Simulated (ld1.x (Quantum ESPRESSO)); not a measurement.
## Pseudopotential generation for gold (Au): ultrasoft, LDA (PZ), scalar-relativistic.

| Item | Value |
| --- | --- |
| Element | Au |
| Generator | ld1.x (Quantum ESPRESSO) 7.5 |
| Type | ultrasoft |
| Functional | LDA (PZ) |
| Relativity | scalar-relativistic |
| Frozen core | [Kr] 4d10 |
| Valence charge | 33 |
| Reference configuration | 4f14 5s2 5p6 5d10 6s0.75 6p0.25 |
| Partial waves | 5s (bound): rcut 1.20, rcutus 1.35 bohr; 6s (bound): rcut 1.20, rcutus 1.35 bohr; 5p (bound): rcut 1.45, rcutus 1.75 bohr; 6p (bound): rcut 1.45, rcutus 1.75 bohr; 5d (bound): rcut 1.25, rcutus 1.65 bohr; 5d channel at 4.65 Ry: rcut 1.25, rcutus 1.65 bohr; 4f (bound): rcut 0.80, rcutus 0.90 bohr; 4f channel at -5.55 Ry: rcut 0.80, rcutus 0.90 bohr |
| Local potential | all-electron potential smoothed inside 1.30 bohr (lloc = -2) |
| Core correction | a·sin(br)/r model core inside 0.60 bohr |
| Augmentation charge | PSQ, inside the norm-conserving radii |

All-electron outer shells of the reference configuration (LDA (PZ), scalar-relativistic, ld1.x):

```json
{"shell": "4p", "level (eV)": "-546.35", "outermost node (bohr)": "0.22", "outermost maximum (bohr)": "0.40"}
{"shell": "4d", "level (eV)": "-326.46", "outermost node (bohr)": "0.20", "outermost maximum (bohr)": "0.41"}
{"shell": "5s", "level (eV)": "-109.37", "outermost node (bohr)": "0.48", "outermost maximum (bohr)": "0.84"}
{"shell": "4f", "level (eV)": "-82.17", "outermost node (bohr)": "–", "outermost maximum (bohr)": "0.37"}
{"shell": "5p", "level (eV)": "-60.65", "outermost node (bohr)": "0.52", "outermost maximum (bohr)": "0.96"}
{"shell": "5d", "level (eV)": "-7.69", "outermost node (bohr)": "0.56", "outermost maximum (bohr)": "1.21"}
{"shell": "6s", "level (eV)": "-6.53", "outermost node (bohr)": "1.11", "outermost maximum (bohr)": "2.29"}
{"shell": "6p", "level (eV)": "-1.26", "outermost node (bohr)": "1.32", "outermost maximum (bohr)": "3.47"}
```

Question: Is a potential produced?

Answer: No. ld1.x (Quantum ESPRESSO) 7.5 stopped with "compute_chi: chi too large beyond r_c": the function χ = (ε − T − V_loc)φ does not vanish beyond the cutoff radius.

The calculation behind this lasted 0.19 s of wall time on one thread (processor not recorded).
